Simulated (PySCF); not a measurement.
PySCF input for Si(H)(OH)(SeH)2 (H4OSe2Si), SMILES O[SiH]([SeH])[SeH], PBE/def2-TZVP. Geometry optimised at r2SCAN-D4/def2-SVP. This is a generated structure with no PubChem entry under its InChIKey; it may be hypothetical. One conformer was computed; it need not be the lowest.

```python
import numpy as np
from pyscf import gto, scf, dft, lo
from pyscf.data import radii
from pyscf.prop.polarizability import rks as pol

mol = gto.M(
    atom='''
    Si   -0.85932044   -0.35534632   -0.11235053
    O    -1.83772292   -0.62279308    1.20129244
    Se   -0.20623151    1.81581628   -0.41537006
    Se    1.07723491   -1.53215739    0.20829400
    H    -1.67138711   -0.80742427   -1.26785832
    H    -1.50107739   -0.31998505    2.05484966
    H    -1.51511996    2.20727329   -0.96842247
    H     1.80573865   -0.76707304   -0.81541536
    ''',
    basis='def2-TZVP',
    charge=0,
    spin=0,
    max_memory=1600,
    verbose=4,
)
mf = dft.RKS(mol, xc='pbe').density_fit(auxbasis='def2-universal-jkfit')
mf.grids.level = 3
mf.conv_tol = 1e-10
mf.max_cycle = 100
mf.kernel()
mf.analyze()

dm = mf.make_rdm1()
dma, dmb = (dm[0], dm[1]) if dm.ndim == 3 else (dm / 2, dm / 2)
S, Zs, sl = mol.intor('int1e_ovlp'), mol.atom_charges(), mol.aoslice_by_atom()[:, 2:]
def atom_sum(d, blocks=sl):
    return np.array([d[p0:p1].sum() for p0, p1 in blocks])
pop = {'Mulliken': (atom_sum(np.diag(dma @ S)), atom_sum(np.diag(dmb @ S)))}
for name, c in (('lowdin', lo.orth_ao(mol, 'lowdin', pre_orth_ao=None)), ('meta_lowdin', lo.orth_ao(mol, 'meta_lowdin'))):
    c = S @ c
    pop[name] = (atom_sum(np.diag(c.T @ dma @ c)), atom_sum(np.diag(c.T @ dmb @ c)))
orbo = mf.mo_coeff[:, mf.mo_occ > 0]
c = S @ lo.vec_lowdin(lo.iao.iao(mol, orbo), S)
ref = lo.iao.reference_mol(mol).aoslice_by_atom()[:, 2:]
pop['IAO'] = (atom_sum(np.diag(c.T @ dma @ c), ref), atom_sum(np.diag(c.T @ dmb @ c), ref))
for name, (a, b) in pop.items():
    print(name, 'charges', (Zs - a - b).round(4), 'spin', (a - b).round(4))
PS, RS = (dma + dmb) @ S, (dma - dmb) @ S
mayer = np.array([[(PS[a:b, c:d] * PS[c:d, a:b].T + RS[a:b, c:d] * RS[c:d, a:b].T).sum() for c, d in sl] for a, b in sl])
c = S @ lo.orth_ao(mol, 'lowdin', pre_orth_ao=None)
wa, wb = c.T @ dma @ c, c.T @ dmb @ c
wiberg = np.array([[2 * (wa[a:b, e:f]**2 + wb[a:b, e:f]**2).sum() for e, f in sl] for a, b in sl])
for i in range(mol.natm):
    for j in range(i):
        if max(mayer[i, j], wiberg[i, j]) > 0.1:
            print(f'bond order {mol.atom_symbol(j)}{j + 1}-{mol.atom_symbol(i)}{i + 1}: Mayer {mayer[i, j]:.3f}, Wiberg (Lowdin) {wiberg[i, j]:.3f}')
# multipoles about the centre of nuclear charge
Zn = np.array([gto.charge(mol.atom_pure_symbol(i)) for i in range(mol.natm)])
O = Zn @ mol.atom_coords() / Zn.sum()
R = mol.atom_coords() - O
with mol.with_common_orig(O):
    r, rr = mol.intor('int1e_r'), mol.intor('int1e_rr').reshape(3, 3, mol.nao, mol.nao)
dip = (Zs @ R - np.einsum('xij,ij->x', r, dma + dmb)) * 2.541746473
q2 = np.einsum('a,ax,ay->xy', Zs, R, R) - np.einsum('xyij,ij->xy', rr, dma + dmb)
quad = (1.5 * q2 - 0.5 * np.trace(q2) * np.eye(3)) * 1.3450342
print('dipole / D', dip.round(4), 'traceless quadrupole (Buckingham) / D A', quad.round(4))
# charges fitted to the electrostatic potential on shells of 1.4 to 2.0 van der Waals radii
rv = radii.VDW[Zn]
leb = dft.LebedevGrid.MakeAngularGrid(50)[:, :3]
pts = np.vstack([p for s in (1.4, 1.6, 1.8, 2.0) for i in range(mol.natm) for p in [mol.atom_coord(i) + s * rv[i] * leb]
                 for p in [p[(np.linalg.norm(p[:, None] - mol.atom_coords(), axis=2) >= s * rv - 1e-6).all(1)]]])
A = 1 / np.linalg.norm(pts[:, None] - mol.atom_coords(), axis=2)
V = A @ Zs - np.hstack([np.einsum('gij,ij->g', mol.intor('int1e_grids', grids=p), dma + dmb) for p in np.array_split(pts, 40)])
n = mol.natm
esp = np.linalg.solve(np.block([[A.T @ A, np.ones((n, 1))], [np.ones((1, n)), np.zeros((1, 1))]]), np.r_[A.T @ V, mol.charge])[:n]
print('ESP charges', esp.round(4))
p = pol.Polarizability(mf)
p.max_cycle_cphf = 60
try:
    alpha = p.polarizability()
except RuntimeError as err:
    print('polarisability failed:', err)
```

Log of the run:

```
[...]
MO #97  energy= 1.01844016456002   occ= 0
MO #98  energy= 1.04091181351656   occ= 0
MO #99  energy= 1.04361200219888   occ= 0
MO #100 energy= 1.05216304726191   occ= 0
MO #101 energy= 1.06208532714378   occ= 0
MO #102 energy= 1.084402451039     occ= 0
MO #103 energy= 1.09136211540449   occ= 0
MO #104 energy= 1.1135377765934    occ= 0
MO #105 energy= 1.12064928098087   occ= 0
MO #106 energy= 1.1352772458213    occ= 0
MO #107 energy= 1.14554255843767   occ= 0
MO #108 energy= 1.14782352806819   occ= 0
MO #109 energy= 1.16667291288291   occ= 0
MO #110 energy= 1.17843634819448   occ= 0
MO #111 energy= 1.2066792488456    occ= 0
MO #112 energy= 1.23340847196032   occ= 0
MO #113 energy= 1.23955821274858   occ= 0
MO #114 energy= 1.25305845537922   occ= 0
MO #115 energy= 1.30303443523599   occ= 0
MO #116 energy= 1.3078823173147    occ= 0
MO #117 energy= 1.33133891570527   occ= 0
MO #118 energy= 1.35142767516853   occ= 0
MO #119 energy= 1.36029073180971   occ= 0
MO #120 energy= 1.36272968135598   occ= 0
MO #121 energy= 1.38105519426599   occ= 0
MO #122 energy= 1.38991019775381   occ= 0
MO #123 energy= 1.40364087025369   occ= 0
MO #124 energy= 1.42384371568778   occ= 0
MO #125 energy= 1.47821435183493   occ= 0
MO #126 energy= 1.49972570988896   occ= 0
MO #127 energy= 1.51200293245065   occ= 0
MO #128 energy= 1.54679301120315   occ= 0
MO #129 energy= 1.58500410583238   occ= 0
MO #130 energy= 1.62298223413452   occ= 0
MO #131 energy= 1.68271593999169   occ= 0
MO #132 energy= 1.69349070648639   occ= 0
MO #133 energy= 1.71344241451252   occ= 0
MO #134 energy= 1.72677345406186   occ= 0
MO #135 energy= 1.77476236396236   occ= 0
MO #136 energy= 1.79029448167919   occ= 0
MO #137 energy= 1.83762556097619   occ= 0
MO #138 energy= 1.8514404543718    occ= 0
MO #139 energy= 1.89288027231058   occ= 0
MO #140 energy= 1.89874872573448   occ= 0
MO #141 energy= 1.94152827178497   occ= 0
MO #142 energy= 1.95441337356254   occ= 0
MO #143 energy= 1.96837675117833   occ= 0
MO #144 energy= 2.02896956075526   occ= 0
MO #145 energy= 2.09835203421544   occ= 0
MO #146 energy= 2.14829282629246   occ= 0
MO #147 energy= 2.19148915052915   occ= 0
MO #148 energy= 2.21379694367515   occ= 0
MO #149 energy= 2.29824985607523   occ= 0
MO #150 energy= 2.31318124242802   occ= 0
MO #151 energy= 2.36081826700669   occ= 0
MO #152 energy= 2.59935652757756   occ= 0
MO #153 energy= 2.64107033703893   occ= 0
MO #154 energy= 2.67878475578455   occ= 0
MO #155 energy= 2.72737704676683   occ= 0
MO #156 energy= 2.7477020455159    occ= 0
MO #157 energy= 2.82977116186488   occ= 0
MO #158 energy= 3.22279360709735   occ= 0
MO #159 energy= 3.36306869749245   occ= 0
MO #160 energy= 3.36454818481564   occ= 0
MO #161 energy= 3.42906303879462   occ= 0
MO #162 energy= 3.43894833930807   occ= 0
MO #163 energy= 3.45732331816511   occ= 0
MO #164 energy= 3.47427056439331   occ= 0
MO #165 energy= 3.48109055059369   occ= 0
MO #166 energy= 3.49665405518687   occ= 0
MO #167 energy= 3.67268899395258   occ= 0
MO #168 energy= 3.71330061475737   occ= 0
MO #169 energy= 3.72600149667505   occ= 0
MO #170 energy= 5.00682103771622   occ= 0
MO #171 energy= 5.00902649106801   occ= 0
MO #172 energy= 5.05623559411652   occ= 0
MO #173 energy= 5.05966236520051   occ= 0
MO #174 energy= 5.2688223206555    occ= 0
MO #175 energy= 5.32140544533487   occ= 0
MO #176 energy= 6.00746928456203   occ= 0
MO #177 energy= 6.08369009253903   occ= 0
MO #178 energy= 6.15911184704822   occ= 0
MO #179 energy= 6.24749381017023   occ= 0
MO #180 energy= 6.35022243225542   occ= 0
MO #181 energy= 6.40723654834208   occ= 0
MO #182 energy= 6.41134260851207   occ= 0
MO #183 energy= 6.52810138063067   occ= 0
MO #184 energy= 6.53056077561811   occ= 0
MO #185 energy= 6.72005400686893   occ= 0
MO #186 energy= 6.85852779111912   occ= 0
MO #187 energy= 10.7175449245663   occ= 0
MO #188 energy= 43.0550109375294   occ= 0
 ** Mulliken pop on meta-lowdin orthogonal AOs  **
 ** Mulliken pop  **
pop of  0 Si 1s           1.99998
pop of  0 Si 2s           1.99959
pop of  0 Si 3s           1.04043
pop of  0 Si 4s           0.00520
pop of  0 Si 5s           0.00036
pop of  0 Si 2px          1.99980
pop of  0 Si 2py          1.99979
pop of  0 Si 2pz          1.99980
pop of  0 Si 3px          0.68177
pop of  0 Si 3py          0.71041
pop of  0 Si 3pz          0.68859
pop of  0 Si 4px          0.01255
pop of  0 Si 4py          0.01230
pop of  0 Si 4pz          0.00790
pop of  0 Si 5px          0.00099
pop of  0 Si 5py          0.00027
pop of  0 Si 5pz          0.00162
pop of  0 Si 6px          0.00009
pop of  0 Si 6py          0.00005
pop of  0 Si 6pz          0.00017
pop of  0 Si 3dxy         0.01115
pop of  0 Si 3dyz         0.01509
pop of  0 Si 3dz^2        0.01387
pop of  0 Si 3dxz         0.01356
pop of  0 Si 3dx2-y2      0.01322
pop of  0 Si 4dxy         0.00243
pop of  0 Si 4dyz         0.00133
pop of  0 Si 4dz^2        0.00149
pop of  0 Si 4dxz         0.00348
pop of  0 Si 4dx2-y2      0.00198
pop of  0 Si 4f-3         0.00094
pop of  0 Si 4f-2         0.00074
pop of  0 Si 4f-1         0.00053
pop of  0 Si 4f+0         0.00057
pop of  0 Si 4f+1         0.00133
pop of  0 Si 4f+2         0.00061
pop of  0 Si 4f+3         0.00056
pop of  1 O 1s            1.99993
pop of  1 O 2s            1.64678
pop of  1 O 3s            0.00303
pop of  1 O 4s            0.00115
pop of  1 O 5s            0.00013
pop of  1 O 2px           1.77314
pop of  1 O 2py           1.82721
pop of  1 O 2pz           1.43052
pop of  1 O 3px           0.00454
pop of  1 O 3py           0.00574
pop of  1 O 3pz           0.00442
pop of  1 O 4px           0.00075
pop of  1 O 4py           0.00030
pop of  1 O 4pz           0.00079
pop of  1 O 3dxy          0.00291
pop of  1 O 3dyz          0.00117
pop of  1 O 3dz^2         0.00137
pop of  1 O 3dxz          0.00394
pop of  1 O 3dx2-y2       0.00274
pop of  1 O 4dxy          0.00035
pop of  1 O 4dyz          0.00013
pop of  1 O 4dz^2         0.00018
pop of  1 O 4dxz          0.00043
pop of  1 O 4dx2-y2       0.00034
pop of  1 O 4f-3          0.00004
pop of  1 O 4f-2          0.00007
pop of  1 O 4f-1          0.00030
pop of  1 O 4f+0          0.00027
pop of  1 O 4f+1          0.00038
pop of  1 O 4f+2          0.00005
pop of  1 O 4f+3          0.00004
pop of  2 Se 1s           1.99997
pop of  2 Se 2s           1.99959
pop of  2 Se 3s           1.99861
pop of  2 Se 4s           1.77611
pop of  2 Se 5s           0.00250
pop of  2 Se 6s           0.00167
pop of  2 Se 2px          1.99998
pop of  2 Se 2py          1.99998
pop of  2 Se 2pz          1.99998
pop of  2 Se 3px          1.99975
pop of  2 Se 3py          1.99975
pop of  2 Se 3pz          1.99979
pop of  2 Se 4px          1.33375
pop of  2 Se 4py          1.31594
pop of  2 Se 4pz          1.76763
pop of  2 Se 5px          0.00557
pop of  2 Se 5py          0.00577
pop of  2 Se 5pz          0.00295
pop of  2 Se 6px          0.00053
pop of  2 Se 6py          0.00070
pop of  2 Se 6pz          0.00032
pop of  2 Se 3dxy         1.99973
pop of  2 Se 3dyz         1.99978
pop of  2 Se 3dz^2        1.99979
pop of  2 Se 3dxz         1.99976
pop of  2 Se 3dx2-y2      1.99971
pop of  2 Se 4dxy         0.00519
pop of  2 Se 4dyz         0.00251
pop of  2 Se 4dz^2        0.00448
pop of  2 Se 4dxz         0.00462
pop of  2 Se 4dx2-y2      0.00691
pop of  2 Se 5dxy         0.00079
pop of  2 Se 5dyz         0.00056
pop of  2 Se 5dz^2        0.00035
pop of  2 Se 5dxz         0.00042
pop of  2 Se 5dx2-y2      0.00030
pop of  2 Se 6dxy         0.00006
pop of  2 Se 6dyz         0.00003
pop of  2 Se 6dz^2        0.00005
pop of  2 Se 6dxz         0.00004
pop of  2 Se 6dx2-y2      0.00005
pop of  2 Se 4f-3         0.00034
pop of  2 Se 4f-2         0.00023
pop of  2 Se 4f-1         0.00059
pop of  2 Se 4f+0         0.00048
pop of  2 Se 4f+1         0.00036
pop of  2 Se 4f+2         0.00040
pop of  2 Se 4f+3         0.00017
pop of  3 Se 1s           1.99997
pop of  3 Se 2s           1.99959
pop of  3 Se 3s           1.99861
pop of  3 Se 4s           1.77076
pop of  3 Se 5s           0.00236
pop of  3 Se 6s           0.00166
pop of  3 Se 2px          1.99998
pop of  3 Se 2py          1.99998
pop of  3 Se 2pz          1.99998
pop of  3 Se 3px          1.99974
pop of  3 Se 3py          1.99977
pop of  3 Se 3pz          1.99977
pop of  3 Se 4px          1.24477
pop of  3 Se 4py          1.62051
pop of  3 Se 4pz          1.55475
pop of  3 Se 5px          0.00857
pop of  3 Se 5py          0.00276
pop of  3 Se 5pz          0.00485
pop of  3 Se 6px          0.00049
pop of  3 Se 6py          0.00043
pop of  3 Se 6pz          0.00040
pop of  3 Se 3dxy         1.99974
pop of  3 Se 3dyz         1.99976
pop of  3 Se 3dz^2        1.99977
pop of  3 Se 3dxz         1.99973
pop of  3 Se 3dx2-y2      1.99976
pop of  3 Se 4dxy         0.00595
pop of  3 Se 4dyz         0.00710
pop of  3 Se 4dz^2        0.00371
pop of  3 Se 4dxz         0.00389
pop of  3 Se 4dx2-y2      0.00338
pop of  3 Se 5dxy         0.00046
pop of  3 Se 5dyz         0.00051
pop of  3 Se 5dz^2        0.00028
pop of  3 Se 5dxz         0.00075
pop of  3 Se 5dx2-y2      0.00057
pop of  3 Se 6dxy         0.00006
pop of  3 Se 6dyz         0.00003
pop of  3 Se 6dz^2        0.00002
pop of  3 Se 6dxz         0.00003
pop of  3 Se 6dx2-y2      0.00005
pop of  3 Se 4f-3         0.00064
pop of  3 Se 4f-2         0.00041
pop of  3 Se 4f-1         0.00035
pop of  3 Se 4f+0         0.00026
pop of  3 Se 4f+1         0.00047
pop of  3 Se 4f+2         0.00025
pop of  3 Se 4f+3         0.00017
pop of  4 H 1s            1.07799
pop of  4 H 2s            0.00455
pop of  4 H 3s            0.00139
pop of  4 H 2px           0.00138
pop of  4 H 2py           0.00069
pop of  4 H 2pz           0.00265
pop of  5 H 1s            0.63002
pop of  5 H 2s            0.00683
pop of  5 H 3s            0.00619
pop of  5 H 2px           0.00141
pop of  5 H 2py           0.00146
pop of  5 H 2pz           0.00069
pop of  6 H 1s            0.90645
pop of  6 H 2s            0.00687
pop of  6 H 3s            0.00093
pop of  6 H 2px           0.00271
pop of  6 H 2py           0.00059
pop of  6 H 2pz           0.00116
pop of  7 H 1s            0.89970
pop of  7 H 2s            0.00666
pop of  7 H 3s            0.00095
pop of  7 H 2px           0.00115
pop of  7 H 2py           0.00147
pop of  7 H 2pz           0.00206
 [note: PySCF takes these on meta-Lowdin orbitals]
 ** Mulliken atomic charges  **
charge of    0Si =      0.75544
charge of    1O =     -0.71313
charge of    2Se =     -0.23856
charge of    3Se =     -0.23781
charge of    4H =     -0.08864
charge of    5H =      0.35340
charge of    6H =      0.08128
charge of    7H =      0.08802
Dipole moment(X, Y, Z, Debye): -0.03635,  0.64646,  0.26000
Mulliken charges [ 0.3686 -0.4574 -0.2391 -0.243  -0.006   0.3155  0.1258  0.1357] spin [0. 0. 0. 0. 0. 0. 0. 0.]
lowdin charges [-0.3402 -0.1007  0.0836  0.0935 -0.0273  0.1786  0.0544  0.0582] spin [0. 0. 0. 0. 0. 0. 0. 0.]
meta_lowdin charges [ 0.7554 -0.7131 -0.2386 -0.2378 -0.0886  0.3534  0.0813  0.088 ] spin [0. 0. 0. 0. 0. 0. 0. 0.]
IAO charges [ 0.8479 -0.7632 -0.2414 -0.2425 -0.1188  0.3707  0.0703  0.0771] spin [0. 0. 0. 0. 0. 0. 0. 0.]
bond order Si1-O2: Mayer 1.247, Wiberg (Lowdin) 1.721
bond order Si1-Se3: Mayer 1.148, Wiberg (Lowdin) 1.601
bond order Si1-Se4: Mayer 1.126, Wiberg (Lowdin) 1.587
bond order Se3-Se4: Mayer 0.048, Wiberg (Lowdin) 0.120
bond order Si1-H5: Mayer 0.906, Wiberg (Lowdin) 0.905
bond order Si1-H6: Mayer 0.034, Wiberg (Lowdin) 0.112
bond order O2-H6: Mayer 0.872, Wiberg (Lowdin) 1.010
bond order Se3-H7: Mayer 0.939, Wiberg (Lowdin) 1.006
bond order Se4-H8: Mayer 0.940, Wiberg (Lowdin) 1.010
dipole / D [-0.0364  0.6465  0.26  ] traceless quadrupole (Buckingham) / D A [[-0.6814 -3.442  -0.6202]
 [-3.442  -3.8597 -1.1132]
 [-0.6202 -1.1132  4.5412]]
ESP charges [ 0.1116 -0.4319 -0.2428 -0.1392  0.0128  0.384   0.1662  0.1392]
Isotropic polarizability 84.6987342664
Polarizability anisotropy 26.1338053649
```

Self-consistency was reached.

Cost: around 50 core-seconds (rough).
